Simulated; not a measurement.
Species: the gallium ion Ga2+. Configuration: [Ar] 3d10 4f1 (not the ground configuration). Method: non-relativistic Kohn-Sham, RPBE, spin-polarised, spherical densities, point nucleus; open shells are filled with parallel spins first; computed with a radial shooting solver on a logarithmic mesh with Libxc functionals.

X-ray form factor f0, the Fourier transform of the density (f0(0) = 29):

sin(theta)/lambda (1/angstrom),f0 (electrons)
0.05,28.257
0.1,27.084
0.15,26.010
0.2,24.724
0.25,23.208
0.3,21.583
0.4,18.330
0.5,15.389
0.6,12.942
0.8,9.553
1,7.664
1.25,6.391
1.5,5.567
2,4.180

The run behind this took 0.13 s (wall time) on one thread (processor not recorded).
